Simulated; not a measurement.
Reaction (ligand exchange at a B–N bond): `COB(N)F` + HCl → `COB(F)Cl` + NH₃

Program: an electronic-structure code. Geometries: PBE0-D4/def2-TZVP. ΔE: electronic, gas phase. CCSD(T)/CBS is the MP2 limit (def2-TZVPP, def2-QZVPP) plus CCSD(T) − MP2 in def2-TZVPP, frozen cores. This one scheme is used for every species. DFT in def2-TZVPP. One conformer a species, not always the lowest.

```
   species  B2PLYP energy (Eh)
 `COB(N)F`          -295.86005
       HCl          -460.68739
`COB(F)Cl`          -700.00341
       NH₃           -56.53655
```

**Question.** Work out ΔE.

**Answer.** ΔE = (-700.00341) + (-56.53655) − (-295.86005) − (-460.68739) = 0.00748 Eh = +19.6 kJ/mol. CCSD(T)/CBS gives +18.5 kJ/mol.

Largest T1 diagnostic among the species: 0.012.

From PBE to PBE0 (25 % exact exchange), in def2-TZVPP and without D4, ΔE moves by +4.3 kJ/mol. In def2-TZVPP, CCSD(T) changes the Hartree–Fock value by −9.4 kJ/mol (the triples alone add −3.1 kJ/mol) and MP2 changes it by −13.2 kJ/mol.

Wall-clock times of runs on species here (2 to 10 atoms): PBE0-D4/def2-TZVPP single point (4 runs), 0.2 to 4.3 s each; MP2/def2-QZVPP single point, 21 s. They ran on 2 threads of AMD EPYC 7R13 (where recorded). Some hosts were shared with other jobs. The program was a development build.
